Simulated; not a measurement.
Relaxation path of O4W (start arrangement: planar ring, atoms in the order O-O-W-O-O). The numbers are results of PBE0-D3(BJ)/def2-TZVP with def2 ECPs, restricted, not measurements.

```xyz
5

O      1.4460     0.0000     0.0000
O      0.4469     1.3753     0.0000
W     -1.1699     0.8500     0.0000
O     -1.1699    -0.8500     0.0000
O      0.4469    -1.3753     0.0000
```
Charge 0, spin multiplicity 1.

Energy above the end point at the optimiser's evaluations (trial steps that it rejected included):

(evaluation, kcal/mol): (1, 109.48); (2, 58.81); (3, 34.30); (4, 74.16); (5, 14.45); (6, 3.96); (7, 0.93); (8, 0.33); (9, 0.08); (10, 0.00); (11, 0.00); (12, 0.00); (13, 0.00)

Distances along the way (Å):

| evaluation | O1–O2 | O1–O5 |
|---|---|---|
| 1 | 1.70 | 1.70 |
| 3 | 1.91 | 1.37 |
| 5 | 2.10 | 1.30 |
| 8 | 2.63 | 1.20 |
| 10 | 2.83 | 1.19 |
| 13 | 2.86 | 1.19 |

Outcome: it ends as a complex of O2W + O2 (closest contact O1···O2 2.9 Å); minimum of the loosely bound pieces (C2v). Spin–orbit coupling is left out, which matters for heavy atoms. The multiplicity was held at 1; other spin states were not compared, and one may lie lower. Distances between the pieces and their soft modes are only loosely converged. Another start of this set ends 118.7 kcal/mol lower at this level (three-dimensional, 5 bonds (2 O with 1 neighbour, 2 O with 2 neighbours, 1 W with 4 neighbours); C2v).
